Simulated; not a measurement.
Ru4+, 40 electrons, occupied as [Kr] 4d4 (the NIST ground configuration). All-electron calculation, scalar-relativistic Kohn-Sham, PBE, spin-polarised, spherical densities, finite nucleus; open shells are filled with parallel spins first (spin-orbit coupling, left out, can overturn this in heavy ions); Fermi nuclear charge, rms radius 4.4809 fm. Program: a radial shooting solver on a logarithmic mesh with Libxc functionals.

X-ray form factor f0, the Fourier transform of the density (f0(0) = 40):

sin(theta)/lambda (1/angstrom)  f0 (electrons)
0.05                                    39.590
0.1                                     38.421
0.15                                    36.659
0.2                                     34.523
0.25                                    32.233
0.3                                     29.968
0.4                                     25.944
0.5                                     22.810
0.6                                     20.429
0.8                                     16.878
1                                       13.937
1.25                                    10.812
1.5                                      8.512
2                                        6.095

The calculation behind this took 0.19 s of wall time on one thread (processor not recorded).
